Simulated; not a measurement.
Calculated with an electronic-structure code (gas phase, PBE0-D4/def2-TZVP geometries, no zero-point term in ΔE). CCSD(T)/CBS adds triple-zeta CCSD(T) − MP2 to the extrapolated MP2 energy (def2 sets, frozen cores). Functionals use def2-TZVPP. HSE06 is defined as in plane-wave codes. For Se outer-core shells are correlated without core-valence functions, which leaves a few kJ/mol of doubt a bond. Scalar relativity is left out up to krypton. Each species was taken in one conformer, which may not be the lowest.

Consider the formal exchange of groups at the Se–B bond: `C=CB[SeH]` + `C#CSC` → `CSC#C[SeH]` + `BC=C`.

Task: Is it downhill or uphill in electronic energy at CCSD(T)/CBS, and by how much? (Estimate.)

Result: the program gave: Uphill: ΔE = +1.33 eV.

Task: What do these levels give: LDA (SPW92), BLYP-D4, B97M-V, PBE, r2SCAN0, HSE06, LC-ωPBE, RPA@PBE/def2-TZVPP, HF/def2-SVP, MP2/def2-SVP, MP2/def2-TZVPP, HF/def2-QZVPP? (Estimate.)

Result: the program gave: LDA (SPW92) 1.31, BLYP-D4 1.20, B97M-V 1.24, PBE 1.24, r2SCAN0 1.29, HSE06 1.25, LC-ωPBE 1.26, RPA@PBE/def2-TZVPP 1.24, HF/def2-SVP 1.24, MP2/def2-SVP 1.34, MP2/def2-TZVPP 1.27, HF/def2-QZVPP 1.19 eV.

Largest T1 diagnostic among the species: 0.013.

In def2-TZVPP, CCSD(T) changes the Hartree–Fock value by +0.09 eV (the triples alone add +0.00 eV) and MP2 changes it by +0.07 eV. Leaving LDA and LC-ωPBE aside and taking each functional with its dispersion term where it has one, the values, not all of them listed here, spread over 0.08 eV, from BLYP-D4 to r2SCAN0-D4. LDA lies +0.07 eV from PBE without D4.

Wall-clock times of runs on species here (8 to 9 atoms): BLYP-D4/def2-TZVPP single point (4 runs), 1.4 to 2.1 s each; CCSD(T)/def2-SVP single point (4 runs), 1 to 7.5 s each; MP2/def2-QZVPP single point (4 runs), 16 to 23 s each; PBE0-D4/def2-TZVP vibrational analysis (4 runs), 58 s to 2.4 min each. They ran on 2 to 4 threads of Arm Neoverse V1 or Intel Xeon Platinum 8488C (where recorded). Some hosts were shared with other jobs. The program was a development build.
